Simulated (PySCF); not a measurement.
Isomers of C3H12O2Si3, from PBE0-D3(BJ)/def2-SVP geometry optimisation, gas phase in PySCF. One conformer each, no zero-point energy, no frequencies.

Task: Which isomer lies lowest at this level?
A. `[SiH3:1][O:2][SiH:3]([O:4][SiH3:5])[CH:6]1[CH2:7][CH2:8]1` with Si1–O2–Si3–O4 11°, O2–Si3–O4–Si5 -34°, O2–Si3–C6–C7 83°: A = 1314, B = 907.0, C = 651.8 MHz, dipole 1.00 D
B. `[CH2:1]=[C:2]([CH3:3])[SiH2:4][O:5][SiH2:6][O:7][SiH3:8]` with C1–C2–Si4–O5 15°, C2–Si4–O5–Si6 62°, Si4–O5–Si6–O7 -4°, O5–Si6–O7–Si8 -23°: A = 1383, B = 936.2, C = 665.1 MHz, dipole 1.41 D
C. `[CH2:1]=[CH:2][CH2:3][SiH:4]([O:5][SiH3:6])[O:7][SiH3:8]` with C1–C2–C3–Si4 -104°, C2–C3–Si4–O5 -59°, C3–Si4–O5–Si6 101°, C3–Si4–O7–Si8 -56°: A = 1210, B = 917.0, C = 742.5 MHz, dipole 0.79 D
D. `[CH3:1][C@@H:2]1[CH2:3][SiH2:4][O:5][Si@@H:6]1[O:7][SiH3:8]` with O5–Si6–O7–Si8 -3°, C1–C2–C3–Si4 -85°, C2–C3–Si4–O5 -29°, C3–Si4–O5–Si6 10°, Si4–O5–Si6–O7 127°: A = 1951, B = 831.7, C = 722.8 MHz, dipole 1.71 D

Result: D. That is `C[C@@H]1C[SiH2]O[Si@@H]1O[SiH3]`, 23.4 kcal/mol below the next.

```tsv
SMILES	mapped SMILES	E (Eh)	relative (kcal/mol)	relative (kJ/mol)	dipole (D)
C[C@@H]1C[SiH2]O[Si@@H]1O[SiH3]	[CH3:1][C@@H:2]1[CH2:3][SiH2:4][O:5][Si@@H:6]1[O:7][SiH3:8]	-1139.50429	0.0	0.0	1.71
C=CC[SiH](O[SiH3])O[SiH3]	[CH2:1]=[CH:2][CH2:3][SiH:4]([O:5][SiH3:6])[O:7][SiH3:8]	-1139.46708	23.4	97.7	0.79
C=C(C)[SiH2]O[SiH2]O[SiH3]	[CH2:1]=[C:2]([CH3:3])[SiH2:4][O:5][SiH2:6][O:7][SiH3:8]	-1139.46527	24.5	102.5	1.41
[SiH3]O[SiH](O[SiH3])C1CC1	[SiH3:1][O:2][SiH:3]([O:4][SiH3:5])[CH:6]1[CH2:7][CH2:8]1	-1139.46368	25.5	106.6	1.00
```

As drawn, the highest has a three-membered ring, which the lowest lacks.

Timing: 4 timed runs behind this (PBE0-D3(BJ)/def2-SVP geometry optimisation; inputs of 20 atoms) took 6.3 to 14 min of wall time each, on one thread of various Arm Neoverse and Intel Xeon processors (where recorded). Some hosts were shared with other jobs, which can slow a run.
